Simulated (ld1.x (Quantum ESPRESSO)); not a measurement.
## Building the TM potential for polonium (Po) (LDA (PZ), scalar-relativistic).

Po (Z = 84), norm-conserving Troullier–Martins (Kleinman–Bylander form), made with ld1.x (Quantum ESPRESSO) 7.5 (LDA (PZ), scalar-relativistic). Core [Xe] 4f14 5d10, reference 6s2 6p4. Waves: 6p (bound): rc 1.70 bohr; 6s (bound): rc 1.50 bohr. Local part: the s channel. Core correction: a·sin(br)/r model core, default radius (core density twice the valence density).

All-electron outer shells of the reference configuration (LDA (PZ), scalar-relativistic, ld1.x):

| shell | level (eV) | outermost node (bohr) | outermost maximum (bohr) |
| --- | --- | --- | --- |
| 5p | -106.27 | 0.47 | 0.83 |
| 5d | -33.33 | 0.50 | 0.99 |
| 6s | -17.20 | 0.96 | 1.79 |
| 6p | -5.82 | 1.11 | 2.30 |

Task: Estimate the cutoffs (Ry, on a coarse ladder) from which the occupation-weighted sum of valence levels, in a spherical-Bessel basis at the reference potential, stays within 10 and 1 mRy of its value at 400 Ry.

Result: 80 Ry and 160 Ry.

Task: Does the potential have ghost states?

Result: Ghost state, extra bound levels that the all-electron valence spectrum of the same l lacks: p at -5661.8 eV. A true bound ghost makes a file unfit for plane-wave use.

Task: Tests: 6s2 6p3; 6s2 6p2; 6s2 6p1; 6s1 6p5; 6s2 6p0; 6s2 6p4.3; 6s2 6p3.5. Which has the largest error in its energy relative to the reference configuration, and how large is it?

Result: 6s2 6p0, with -424 meV (all-electron minus pseudo) on +87.61 eV.

Timing: the run behind this took 1.6 s of wall time on one thread (processor not recorded).
